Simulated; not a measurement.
Consider the ligand exchange at a Ge–C bond: `N#[C][GeH2][C]#N` + H₂S → `N#[C][GeH2][SH]` + `C#N`.

Calculated with an electronic-structure code (gas phase, PBE0-D4/def2-TZVP geometries, no zero-point term in ΔE). CBS: MP2 limit from def2 TZ/QZ plus the TZ coupled-cluster correction, frozen cores. This one scheme is used for every species. DFT in def2-TZVPP. For Ge outer-core shells are correlated without core-valence functions, which leaves a few kJ/mol of doubt a bond. Scalar relativity is left out up to krypton. One conformer a species, not always the lowest.

`N#[C][GeH2][C]#N`:

Cartesian coordinates in Å:
```
N 1.830 -0.562 -1.969
C 1.060 -0.511 -1.115
Ge -0.218 -0.483 0.310
C -0.678 1.357 0.572
N -0.977 2.453 0.754
H -1.461 -1.244 -0.128
H 0.444 -1.010 1.576
```

H₂S:

Z-matrix (Å, degrees):
```
S
H 1 1.341
H 1 1.341 2 92.3
```

`N#[C][GeH2][SH]`:

Cartesian coordinates in Å:
```
N -2.440 0.823 -0.715
C -1.491 0.352 -0.265
Ge 0.114 -0.439 0.457
S 1.827 0.889 0.049
H 0.257 -1.804 -0.218
H -0.050 -0.517 1.973
H 1.783 0.697 -1.281
```

`C#N`:

Z-matrix (Å, degrees):
```
C
N 1 1.146
H 1 1.069 2 180.0
```

| level | ΔE (kJ/mol) |
| --- | --- |
| B2PLYP | -32.3 |
| BHLYP | -33.1 |
| LC-ωPBE | -31.9 |
| HF/def2-SVP | -29.1 |
| SCS-MP2/def2-TZVPP | -28.1 |
| CCSD(T)/def2-TZVPP | -28.9 |
| HF/def2-QZVPP | -30.9 |
| SCS-MP2/def2-QZVPP | -30.7 |

**Question.** What does CCSD(T)/CBS give? (Best estimate.)

**Answer.** Computed: -33.7 kJ/mol. The listed levels differ from it by 1.4, 0.6, 1.8, 4.6, 5.6, 4.8, 2.8, 3.0 kJ/mol.

Largest T1 diagnostic among the species: 0.014.

At CCSD(T), def2-SVP lies +5.0 kJ/mol from the extrapolated value and def2-TZVPP +4.8 kJ/mol. Leaving LDA and LC-ωPBE aside and taking each functional with its dispersion term where it has one, the values, not all of them listed here, spread over 6.2 kJ/mol, from HSE06-D4 to CAM-B3LYP-D4.

CCSD(T)/CBS has its own doubt, a few kJ/mol and more with outer-core shells, so smaller differences from it don't rank the levels.

Wall-clock times of runs on species here (3 to 7 atoms): PBE0-D4/def2-TZVPP single point (4 runs), 0.25 to 1.9 s each; CAM-B3LYP-D4/def2-TZVPP single point (4 runs), 0.25 to 2.2 s each; LC-wPBE/def2-TZVPP single point (2 runs), 1.3 to 1.7 s each; CCSD(T)/def2-TZVPP single point (4 runs), 0.3 to 25 s each; PBE0-D4/def2-TZVP relaxation (4 runs), 0.6 to 15 s each; PBE0-D4/def2-TZVP vibrational analysis (4 runs), 2.9 to 61 s each. They ran on 2 to 4 threads of Intel Xeon 6975P-C or Intel Xeon Platinum 8488C (where recorded). Some hosts were shared with other jobs. The program was a development build.
